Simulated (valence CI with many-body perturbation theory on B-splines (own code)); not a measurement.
## Bk82+: electric-dipole lines

Method: configuration interaction combined with many-body perturbation theory (CI+MBPT): five valence electrons over a frozen Dirac-Fock core [Ne], radial functions for each j: 11 s, 11 p, 10 d, 8 f, 5 g, 2 h, with the one-electron correlation potential Σ1 (screened to all orders), the two-electron term Σ2, the three-electron term Σ3, Breit, model QED; selected single and double excitations, second order for the rest, scaled by the run's own slope (own B-spline code, finite nucleus).

The last digits are not significant, and no measured levels were compared; by estimate large intervals hold to a few tenths of a per cent, small ones and those within an open d or f shell to about a per cent. Among the levels kept, up to 3400 cm⁻¹ of a level comes from second order outside the variational space, and about a tenth of that is noise between levels of different J, which matters for small intervals.

Lines 51 to 100 of 596 in falling wavelength, among levels below 3822.9 eV, chosen from the strongest by gf and those to the six lowest levels. Wavelengths and rates use the calculated energies. Electric multipoles are in the length gauge, E1 and E2 with the static RPA response of the core. Weak lines are less certain than strong ones. Lines between different terms over intervals too small for the method are left out, as are lines whose strength nearly cancels. The highest levels of a list are the least certain.

Levels are named by their leading jj configuration (3d3/2^4 stands for four electrons in 3d with j = 3/2), which in mixed levels can hold well under half, so a name can repeat and another be missing. Letters in brackets count levels of one name in rising energy.

```
λ vac (Å)                               Upper                               Lower   A (s⁻¹)  S (a.u.)
    40.70          (3s^2 3p1/2 3d3/2^2) J=5/2      (3s^2 3p1/2 3p3/2 3d3/2) J=7/2  8.07e+10  1.61e-02
    40.69          (3s 3p1/2^2 3d5/2^2) J=7/2          (3s^2 3p1/2 3d5/2^2) J=7/2  3.45e+10  9.19e-03
    40.60  (3s^2 3p1/2 3d3/2 3d5/2) J=5/2 [b]  (3s^2 3p1/2 3p3/2 3d5/2) J=7/2 [b]  5.58e+10  1.11e-02
    40.54  (3s^2 3p1/2 3p3/2 3d3/2) J=5/2 [a]          (3s^2 3p1/2 3p3/2^2) J=5/2  1.82e+10  3.59e-03
    40.44  (3s 3p1/2 3p3/2^2 3d5/2) J=9/2 [c]          (3s^2 3p3/2^2 3d5/2) J=9/2  5.74e+10  1.87e-02
    40.34  (3s^2 3p1/2 3p3/2 3d3/2) J=3/2 [a]          (3s^2 3p1/2 3p3/2^2) J=3/2  3.56e+10  4.62e-03
    40.34       (3p1/2^2 3p3/2^2 3d3/2) J=5/2  (3s 3p1/2 3p3/2^2 3d3/2) J=7/2 [b]  5.94e+10  1.15e-02
    40.31  (3s 3p1/2 3p3/2 3d3/2^2) J=5/2 [a]  (3s 3p1/2 3p3/2^2 3d3/2) J=7/2 [a]  4.17e+10  8.08e-03
    40.27  (3s 3p1/2 3p3/2^2 3d5/2) J=7/2 [c]          (3s^2 3p3/2^2 3d5/2) J=9/2  6.40e+10  1.65e-02
    40.16  (3s 3p1/2^2 3d3/2 3d5/2) J=5/2 [b]  (3s^2 3p1/2 3d3/2 3d5/2) J=7/2 [a]  4.16e+10  7.98e-03
    40.13  (3s 3p1/2 3p3/2^2 3d3/2) J=3/2 [b]            (3s 3p1/2 3p3/2^3) J=5/2  1.12e+11  1.43e-02
    39.70  (3s 3p1/2^2 3d3/2 3d5/2) J=3/2 [b]  (3s^2 3p1/2 3d3/2 3d5/2) J=5/2 [b]  6.57e+10  8.12e-03
    39.67  (3s 3p1/2^2 3p3/2 3d5/2) J=7/2 [b]      (3s^2 3p1/2 3p3/2 3d5/2) J=9/2  8.01e+10  1.97e-02
    39.50  (3s 3p1/2 3p3/2^2 3d3/2) J=5/2 [e]          (3s^2 3p3/2^2 3d3/2) J=7/2  7.98e+10  1.46e-02
    39.47  (3s 3p1/2 3p3/2^2 3d5/2) J=5/2 [c]          (3s^2 3p3/2^2 3d5/2) J=7/2  5.23e+10  9.52e-03
    39.41          (3s 3p1/2^2 3d3/2^2) J=5/2  (3s 3p1/2^2 3p3/2 3d3/2) J=3/2 [b]  4.47e+10  8.10e-03
    39.36  (3s^2 3p1/2 3p3/2 3d3/2) J=3/2 [b]          (3s^2 3p1/2 3p3/2^2) J=5/2  6.58e+10  7.93e-03
    39.30  (3s 3p1/2 3p3/2 3d3/2^2) J=5/2 [e]          (3s^2 3p3/2 3d3/2^2) J=7/2  6.98e+10  1.25e-02
    38.64  (3s^2 3p1/2 3p3/2 3d3/2) J=5/2 [a]          (3s^2 3p1/2 3p3/2^2) J=3/2  9.75e+08  1.67e-04
    38.59       (3p1/2^2 3p3/2^2 3d3/2) J=7/2      (3s 3p1/2 3p3/2^2 3d3/2) J=9/2  1.56e+11  3.54e-02
    38.51      (3s^2 3p1/2 3p3/2 3d3/2) J=7/2          (3s^2 3p1/2 3p3/2^2) J=5/2  5.12e+09  1.15e-03
    38.42       (3p1/2^2 3p3/2^2 3d3/2) J=1/2  (3s 3p1/2 3p3/2^2 3d3/2) J=3/2 [b]  1.54e+11  8.64e-03
    38.12  (3s 3p1/2^2 3p3/2 3d3/2) J=1/2 [b]  (3s^2 3p1/2 3p3/2 3d3/2) J=3/2 [b]  1.25e+11  6.85e-03
    37.95          (3s^2 3p1/2^2 3d3/2) J=3/2          (3s^2 3p1/2^2 3p3/2) J=3/2  2.49e+10  2.69e-03
    37.85  (3s^2 3p1/2 3p3/2 3d3/2) J=1/2 [a]          (3s^2 3p1/2 3p3/2^2) J=3/2  1.26e+10  6.75e-04
    37.63  (3s 3p1/2^2 3p3/2 3d5/2) J=7/2 [b]  (3s^2 3p1/2 3p3/2 3d5/2) J=7/2 [a]  3.74e+10  7.86e-03
    37.56  (3s^2 3p1/2 3p3/2 3d3/2) J=3/2 [b]          (3s^2 3p1/2 3p3/2^2) J=3/2  8.40e+07  8.79e-06
    35.45       (3p1/2^2 3p3/2^2 3d3/2) J=5/2  (3s 3p1/2 3p3/2^2 3d3/2) J=7/2 [a]  6.83e+10  9.02e-03
    35.40      (3s^2 3p1/2 3d3/2 3d5/2) J=9/2      (3s^2 3p1/2 3p3/2 3d5/2) J=9/2  2.99e+10  6.54e-03
    35.28  (3s 3p1/2 3p3/2 3d3/2^2) J=3/2 [b]  (3s 3p1/2 3p3/2^2 3d3/2) J=5/2 [a]  7.07e+10  6.13e-03
    33.87  (3s^2 3p1/2 3p3/2 3d3/2) J=1/2 [b]          (3s^2 3p1/2 3p3/2^2) J=1/2  6.05e+09  2.32e-04
    33.66  (3s^2 3p1/2 3p3/2 3d3/2) J=5/2 [b]          (3s^2 3p1/2 3p3/2^2) J=5/2  6.96e+09  7.86e-04
    33.34  (3s^2 3p1/2 3p3/2 3d3/2) J=3/2 [c]          (3s^2 3p1/2 3p3/2^2) J=1/2  3.14e+09  2.30e-04
    32.34  (3s^2 3p1/2 3p3/2 3d3/2) J=5/2 [b]          (3s^2 3p1/2 3p3/2^2) J=3/2  1.44e+09  1.44e-04
    31.44  (3s^2 3p1/2 3p3/2 3d3/2) J=3/2 [c]          (3s^2 3p1/2 3p3/2^2) J=5/2  1.30e+10  7.98e-04
    30.72  (3s^2 3p1/2 3p3/2 3d3/2) J=1/2 [b]          (3s^2 3p1/2 3p3/2^2) J=3/2  1.73e+10  4.95e-04
    30.28  (3s^2 3p1/2 3p3/2 3d3/2) J=3/2 [c]          (3s^2 3p1/2 3p3/2^2) J=3/2  1.52e+09  8.32e-05
    23.06          (3s 3p1/2^2 3d5/2^2) J=7/2  (3s^2 3p1/2 3d3/2 3d5/2) J=5/2 [c]  2.02e+11  9.79e-03
    21.14  (3s^2 3p1/2 3p3/2 3d5/2) J=3/2 [a]          (3s^2 3p1/2 3p3/2^2) J=1/2  7.97e+09  1.49e-04
    21.04  (3s^2 3p1/2 3p3/2 3d5/2) J=7/2 [a]          (3s^2 3p1/2 3p3/2^2) J=5/2  4.06e+09  1.50e-04
    20.96  (3s 3p1/2^2 3d3/2 3d5/2) J=7/2 [b]  (3s 3p1/2^2 3p3/2 3d3/2) J=5/2 [b]  4.78e+11  1.74e-02
    20.63          (3s 3p1/2^2 3d5/2^2) J=5/2  (3s 3p1/2^2 3p3/2 3d5/2) J=3/2 [b]  3.23e+11  8.39e-03
    20.55          (3s 3p1/2^2 3d5/2^2) J=9/2  (3s 3p1/2^2 3p3/2 3d5/2) J=7/2 [b]  2.70e+11  1.16e-02
    20.54          (3s^2 3p3/2^2 3d5/2) J=1/2                (3s^2 3p3/2^3) J=3/2  5.36e+11  4.58e-03
    20.50          (3s^2 3p1/2 3d5/2^2) J=3/2      (3s^2 3p1/2 3p3/2 3d5/2) J=1/2  5.88e+11  1.00e-02
    20.49          (3s 3p1/2^2 3d5/2^2) J=7/2  (3s^2 3p1/2 3d3/2 3d5/2) J=5/2 [b]  4.43e+11  1.50e-02
    20.36  (3s^2 3p1/2 3p3/2 3d5/2) J=3/2 [a]          (3s^2 3p1/2 3p3/2^2) J=5/2  9.16e+10  1.53e-03
    20.30          (3s^2 3p1/2 3d5/2^2) J=9/2  (3s^2 3p1/2 3p3/2 3d5/2) J=7/2 [b]  1.65e+12  6.80e-02
    20.29  (3s 3p1/2 3p3/2^2 3d5/2) J=7/2 [b]            (3s 3p1/2 3p3/2^3) J=5/2  1.29e+11  4.25e-03
    20.29          (3s^2 3p1/2 3d5/2^2) J=7/2  (3s^2 3p1/2 3p3/2 3d5/2) J=5/2 [b]  1.77e+12  5.83e-02
```

The calculation behind this took 3.5 min on one thread of Intel Xeon Platinum 8259CL (Skylake/Cascade Lake). The host was shared with other jobs.
